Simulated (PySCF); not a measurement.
Choosing a molecule for a target property.

Species are written as SMILES; each is one conformer at its optimised geometry, gas phase, non-relativistic unless stated; the electronic structure was computed with PySCF and density fitting.

Dipoles, sizes and rotational constants follow the conformer. The torsions of the flexible species, by atom-mapped SMILES:
- `[F:1][C:2]([F:3])([F:4])[C:5]([Cl:6])([Cl:7])[Cl:8]`: F1–C2–C5–Cl6 -60°
- `[CH3:1][CH2:2][C@@:3]([CH3:4])([F:5])[C:6](=[O:7])[F:8]`: C1–C2–C3–C4 180°, C2–C3–C6–O7 67°
- `[OH:1][CH2:2][PH:3][CH:4]1[CH2:5][CH2:6][CH2:7]1`: O1–C2–P3–C4 -168°, C2–P3–C4–C5 60°, H–O1–C2–P3 -61°
- `[CH2:1]=[CH:2][C@H:3]([CH3:4])[C:5](=[O:6])[F:7]`: C1–C2–C3–C4 -124°, C2–C3–C5–O6 -115°
- `[CH3:1][NH:2][c:3]1[cH:4][cH:5][c:6]([F:7])[cH:8][cH:9]1`: C1–N2–C3–C4 -16°

The conformers of `F[C@H]1C=CCOC1` and `C#CC1=C(F)N(C)CC1` aren't listed.

Question: Wanted: smallest rotational constant between 1 GHz and 1.68 GHz (GFN2-xTB) and dipole moment below 2.4 D (CAM-B3LYP/def2-SVPD), at GFN2-xTB geometries. Which candidate meets both?
A. `FC(F)(F)C(Cl)(Cl)Cl`
B. `CC[C@@](C)(F)C(=O)F`
C. `CC1=CP=CP=C1F`
D. `OCPC1CCC1`
E. `C=C[C@H](C)C(=O)F`

Answer: A. Computed values:
```csv
species,smallest rotational constant,dipole moment
CC1=CP=CP=C1F,0.851 GHz,1.48 D
OCPC1CCC1,0.970 GHz,1.87 D
FC(F)(F)C(Cl)(Cl)Cl,1.106 GHz,0.86 D
CC[C@@](C)(F)C(=O)F,1.649 GHz,2.84 D
C=C[C@H](C)C(=O)F,1.710 GHz,3.26 D
```

Question: Wanted: electronic spatial extent ⟨r²⟩ about the centre of nuclear charge below 500 bohr² (CAM-B3LYP/def2-SVPD) and lowest singlet excitation above 7 eV (TDDFT CAM-B3LYP/def2-SVPD), at GFN2-xTB geometries. Which candidate meets both?
A. `CNc1ccc(F)cc1`
B. `OCPC1CCC1`
C. `C=C[C@H](C)C(=O)F`
D. `CC1=CP=CP=C1F`
E. `CC[C@@](C)(F)C(=O)F`
F. `F[SiH3]`

Answer: F. Computed values:
```
            species  electronic spatial extent ⟨r²⟩ about the centre of nuclear charge  lowest singlet excitation
            F[SiH3]                                                          126 bohr²                    8.13 eV
  C=C[C@H](C)C(=O)F                                                          786 bohr²                    5.88 eV
CC[C@@](C)(F)C(=O)F                                                          907 bohr²                    5.98 eV
          OCPC1CCC1                                                         1224 bohr²                    6.17 eV
      CC1=CP=CP=C1F                                                         1261 bohr²                    4.19 eV
      CNc1ccc(F)cc1                                                         1359 bohr²                    4.60 eV
```

Question: Wanted: HOMO energy between -8.2 eV and -7.5 eV (CAM-B3LYP/def2-SVPD) and lowest triplet excitation (Tamm–Dancoff) below 5.3 eV (TDA CAM-B3LYP/def2-SVPD), at GFN2-xTB geometries. Which candidate meets both?
A. `Cc1cpcpc1F`
B. `O1CC=C[C@H](F)C1`
C. `FC(F)(F)C(Cl)(Cl)Cl`
D. `F[SiH3]`
E. `OCPC1CCC1`
F. `CC[C@@](C)(F)C(=O)F`
G. `C#CC1=C(F)N(C)CC1`

Answer: E. Computed values:
```
            species  HOMO energy  lowest triplet excitation (Tamm–Dancoff)
            F[SiH3]    -11.34 eV                                   7.53 eV
FC(F)(F)C(Cl)(Cl)Cl    -10.76 eV                                   5.89 eV
CC[C@@](C)(F)C(=O)F    -10.63 eV                                   5.41 eV
   O1CC=C[C@H](F)C1     -9.04 eV                                   4.40 eV
         Cc1cpcpc1F     -8.27 eV                                   2.79 eV
          OCPC1CCC1     -8.17 eV                                   5.17 eV
  C#CC1=C(F)N(C)CC1     -6.74 eV                                   3.22 eV
```

Question: Wanted: static isotropic polarisability below 62 au (CAM-B3LYP/def2-SVPD) and HOMO–LUMO gap above 11.5 eV (CAM-B3LYP/def2-SVPD), at GFN2-xTB geometries. Which candidate meets both?
A. `OCPC1CCC1`
B. `C#CC1=C(F)N(C)CC1`
C. `O1CC=C[C@H](F)C1`
D. `F[SiH3]`
E. `FC(F)(F)C(Cl)(Cl)Cl`
F. `CC[C@@](C)(F)C(=O)F`
G. `Cc1cpcpc1F`

Answer: D. Computed values:
```csv
species,static isotropic polarisability,HOMO–LUMO gap
F[SiH3],27.4 au,12.07 eV
O1CC=C[C@H](F)C1,61.2 au,9.98 eV
CC[C@@](C)(F)C(=O)F,63.7 au,10.94 eV
FC(F)(F)C(Cl)(Cl)Cl,68.1 au,10.54 eV
OCPC1CCC1,88.4 au,9.23 eV
C#CC1=C(F)N(C)CC1,94.8 au,7.63 eV
Cc1cpcpc1F,107.0 au,7.17 eV
```

Timing: 9 timed runs behind this (TDDFT CAM-B3LYP/def2-SVPD; inputs of 5 to 18 atoms) needed 1.9 s to 2.1 min of wall time each (median 58 s), on one thread of Arm Neoverse V1 or Arm Neoverse V2 (where recorded). Some hosts were shared, so the times are rough.
